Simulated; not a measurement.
Someone meant to run MP2/STO-3G run with an electronic-structure code on C3H6O, triplet, at a GFN2-xTB geometry (a higher spin typed on purpose: for a closed-shell molecule this is an excited state).

Input for the program:
Input:
```yaml
crystal:
  atoms:
    - {symbol: C, position_ang: [-1.22713005, 0.02141269, -0.69405154]}
    - {symbol: C, position_ang: [-0.02911417, 0.21941696, 0.24625267]}
    - {symbol: C, position_ang: [1.27910480, 0.20129301, -0.55801993]}
    - {symbol: O, position_ang: [-0.04578439, -0.39954827, 1.37186713]}
    - {symbol: H, position_ang: [-1.20606097, -0.96417817, -1.16962628]}
    - {symbol: H, position_ang: [-1.20262401, 0.79356714, -1.45777495]}
    - {symbol: H, position_ang: [-2.12948942, 0.10849515, -0.09514843]}
    - {symbol: H, position_ang: [2.09007661, 0.41134659, 0.13387813]}
    - {symbol: H, position_ang: [1.44992679, -0.77354963, -1.02546649]}
    - {symbol: H, position_ang: [1.22728260, 0.96796913, -1.32588623]}
basis:
  gaussian:
    orbitals: STO-3G
magnetization: {spin_polarized: true, initial_magnetization: 2}
correlation: {method: mp2}
```

The log (banner, timings and long lists left out):

```
Error: YAML parse error: error: line 2 column 3: crystal: missing field `lattice` (a structure is typed as `lattice` and `atoms`, a molecule's as `atoms` in Å alone, or read from a run's directory, `checkpoint`)
 --> <input>:2:3
  |
1 | crystal:
2 |   atoms:
  |   ^ crystal: missing field `lattice` (a structure is typed as `lattice` and `atoms`, a molecule's as `atoms` in Å alone, or read from a run's directory, `checkpoint`)
3 |     - {symbol: C, position_ang: [-1.22713005, 0.02141269, -0.694051…
4 |     - {symbol: C, position_ang: [-0.02911417, 0.21941696, 0.2462526…
  |
```

### Question
Diagnose this run.

### Answer
periodic was left out. The program stops before any SCF cycle: `Error: YAML parse error: error: line 2 column 3: crystal: missing field 'lattice' (a structure is typed as 'lattice' and 'atoms', a molecule's as 'atoms' in Å alone, or read from a run's directory, 'checkpoint')`. Mend: periodic: [false, false, false].
```diff
 crystal:
+  periodic: [false, false, false]
   atoms:
```
The mended run converges to -189.64099 Eh.
